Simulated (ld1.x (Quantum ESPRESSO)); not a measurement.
# Building the PAW potential for technetium (Tc) (PBE, scalar-relativistic).

ld1.x (Quantum ESPRESSO) 7.5 input, shortened:

```
&input
   title='Tc', zed=43., rel=1, dft='PBE', iswitch=3,
   config='[Kr] 4d5 4f-2 5s0 5p0'
 /
 &inputp
   pseudotype=3, lpaw=.true., tm=.true., lloc=-1, rcloc=1.75,
   nlcc=.true.,
   which_augfun='BESSEL', rmatch_augfun=1.35
 /
8
4S  1  0   2.00   0.00  1.35  1.85  0.0
5S  2  0   0.00   0.00  1.35  1.85  0.0
4P  2  1   6.00   0.00  1.60  1.90  0.0
5P  3  1   0.00   0.00  1.60  1.90  0.0
4D  3  2   5.00   0.00  1.90  2.45  0.0
4D  3  2   0.00  -1.20  1.90  2.45  0.0
4F  4  3  -2.00   0.05  2.25  2.60  0.0
4F  4  3  -2.00   1.85  2.25  2.60  0.0
 &test
   configts(1)='4s2 4p6 4d5 5s0 5p0'
 /
```

Results:

```
Largest excitation error                  : -279 meV (all-electron minus pseudo) for 4s1 4p6 4d5 5s2 5p0, out of 7 test configurations
Lowest eigenvalue of the overlap operator : -2.06 (p channel); it is negative, so in a basis up to 400 Ry S is not positive definite and the file is unfit for use
```

The ghost test of this file was not conclusive. Its overlap operator is not positive definite in a basis up to 400 Ry (lowest eigenvalue p -2.06), so the file is unfit for use: the generalised eigenproblem breaks down once the basis is large enough, and its test numbers describe a broken file.

Generation and tests took about 2.5 s on one core of a shared server CPU.
